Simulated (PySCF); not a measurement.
## How methods differ on the excitation energy of Rn⁺

Rn⁺ [Xe] 4f14 5d10 6s2 6p5 (2P) → Rn⁺ [Xe] 4f14 5d10 6s1 6p5 7s1 (4P), as a difference of total energies. Computed with PySCF 2.14 in aug-cc-pV5Z-PP with ECP60MDF (8s8p6d4f3g2h, 139 functions), with scalar relativity through the core potential. Correlated levels: valence: 5s2 5p6 5d10 frozen. The calculations carry no spin-orbit coupling.

| method | excitation energy (eV) |
| --- | --- |
| UHF | 26.300 |
| LDA | 25.703 |
| PBE | 25.387 |
| PBE0 | 25.870 |
| r2SCAN | 25.907 |
| M06 | 25.705 |
| BP86 | 25.483 |
| BLYP | 25.391 |
| MP2 (valence) | 26.231 |
| SCS-MP2 (valence) | 26.366 |

How much does correlation contribute at MP2 (valence)?

26.231 − (26.300) = -0.069 eV, measured against UHF.

The upper state lies above the first ionisation limit, where it may autoionise and the basis confines it. A Rydberg-like electron needs more diffuse functions than a valence basis has.

The promoted electron is Rydberg-like, and one or two diffuse shells describe it only roughly, which tends to raise the upper state.
